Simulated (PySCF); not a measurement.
Computed shifts of a molecule C2H6F2OSi, PBE/pcSseg-1 run with PySCF, GIAO, gas phase, atoms alike by connectivity averaged where their shifts nearly agree, in ppm (number of nuclei): ²⁹Si: -61.1 (1). ¹⁹F: -168.6 (2). ¹³C: 66.0 (1), 21.7 (1). ¹H: 4.79 (1), 4.54 (2), 1.62 (3). References: ²⁹Si against TMS (σ = 335.4 ppm); ¹⁹F against CFCl3 (σ = 133.6 ppm); ¹⁷O against H2O (σ = 334.3 ppm); ¹³C against TMS (σ = 182.0 ppm); ¹H against TMS (σ = 31.49 ppm), references at their B3LYP-D3(BJ)/def2-TZVP geometries, non-relativistic. Coordinates come from a ωB97X-D3(BJ)/def2-SVP optimisation. The values are those of a single conformer.

Task: Which structure fits?
(A) OCC(F)(F)[SiH3]
(B) COC[SiH](F)F
(C) O[SiH2]CC(F)F
(D) CCO[SiH](F)F

Result: D, CCO[SiH](F)F
